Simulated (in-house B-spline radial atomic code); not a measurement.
Binding energies in the actinium ion Ac²⁺

NIST's tabulated ground configuration is [Rn] 7s1; each binding energy is the energy of the ion with one electron taken from that subshell, relaxed, less that of the parent. Level of theory: Dirac-Hartree-Fock, average of configuration, Fermi nucleus of rms radius 5.66974 fm; calculated with a radial B-spline atomic code at the basis-set limit. Energies include first-order Breit, QED and recoil terms.

```json
{"subshell": "2p1/2", "X-ray name": "L2", "binding energy (eV)": "19104.8", "-ε (eV)": "19258.7", "relaxation (eV)": "65.6"}
{"subshell": "2p3/2", "X-ray name": "L3", "binding energy (eV)": "15893", "-ε (eV)": "16004.8", "relaxation (eV)": "60.1"}
{"subshell": "3p1/2", "X-ray name": "M2", "binding energy (eV)": "4685.4", "-ε (eV)": "4738.0", "relaxation (eV)": "34.8"}
{"subshell": "3d3/2", "X-ray name": "M4", "binding energy (eV)": "3394.3", "-ε (eV)": "3436.5", "relaxation (eV)": "35.4"}
{"subshell": "3d5/2", "X-ray name": "M5", "binding energy (eV)": "3243.8", "-ε (eV)": "3282.8", "relaxation (eV)": "34.4"}
{"subshell": "4p1/2", "X-ray name": "N2", "binding energy (eV)": "1143.8", "-ε (eV)": "1162.5", "relaxation (eV)": "14.7"}
{"subshell": "4p3/2", "X-ray name": "N3", "binding energy (eV)": "952.6", "-ε (eV)": "967.6", "relaxation (eV)": "13.1"}
{"subshell": "4d3/2", "X-ray name": "N4", "binding energy (eV)": "703.4", "-ε (eV)": "717.6", "relaxation (eV)": "13.3"}
{"subshell": "4d5/2", "X-ray name": "N5", "binding energy (eV)": "668", "-ε (eV)": "681.2", "relaxation (eV)": "12.8"}
{"subshell": "4f5/2", "X-ray name": "N6", "binding energy (eV)": "339.2", "-ε (eV)": "352.3", "relaxation (eV)": "13.4"}
{"subshell": "4f7/2", "X-ray name": "N7", "binding energy (eV)": "330.7", "-ε (eV)": "343.3", "relaxation (eV)": "13.2"}
{"subshell": "5p1/2", "X-ray name": "O2", "binding energy (eV)": "240.8", "-ε (eV)": "246.3", "relaxation (eV)": "4.9"}
{"subshell": "5p3/2", "X-ray name": "O3", "binding energy (eV)": "198.3", "-ε (eV)": "202.7", "relaxation (eV)": "4.2"}
{"subshell": "5d3/2", "X-ray name": "O4", "binding energy (eV)": "106.8", "-ε (eV)": "110.4", "relaxation (eV)": "3.6"}
{"subshell": "5d5/2", "X-ray name": "O5", "binding energy (eV)": "100.6", "-ε (eV)": "104.0", "relaxation (eV)": "3.5"}
{"subshell": "6p1/2", "X-ray name": "P2", "binding energy (eV)": "43.68", "-ε (eV)": "44.74", "relaxation (eV)": "0.97"}
{"subshell": "6p3/2", "X-ray name": "P3", "binding energy (eV)": "36.37", "-ε (eV)": "37.12", "relaxation (eV)": "0.74"}
{"subshell": "7s", "X-ray name": "-", "binding energy (eV)": "16.6", "-ε (eV)": "16.68", "relaxation (eV)": "0.06"}
```

Relaxation = -ε minus the binding energy without Breit, QED and recoil terms.

Emission lines follow as differences of binding energies, with λ = 12398.42 eV·Å / E:

| line | holes | energy (eV) | wavelength (Å) |
| --- | --- | --- | --- |
| L3-M5 | 2p3/2 → 3d5/2 | 12649.2 | 0.98017 |
| L2-M4 | 2p1/2 → 3d3/2 | 15710.5 | 0.78918 |
| L2-N4 | 2p1/2 → 4d3/2 | 18401.4 | 0.67378 |
| M5-N7 | 3d5/2 → 4f7/2 | 2913.1 | 4.2561 |
| M4-N6 | 3d3/2 → 4f5/2 | 3055.1 | 4.0583 |

Question: What does it cost to remove both a 3d5/2 and a 6p1/2 electron?

Answer: 3301.5 eV, which is 13.93 eV more than the two single binding energies together.

Question: What does it cost to remove both a 4p1/2 and a 7s electron?

Answer: 1168.5 eV, which is 8.079 eV more than the two single binding energies together.

Question: What does it cost to remove both a 4p1/2 and a 4f7/2 electron?

Answer: 1514.7 eV, which is 40.21 eV more than the two single binding energies together.

Timing: 38 timed runs behind this took 2 to 3.7 s of wall time each (median 2.8 s), on one thread (processor not recorded).
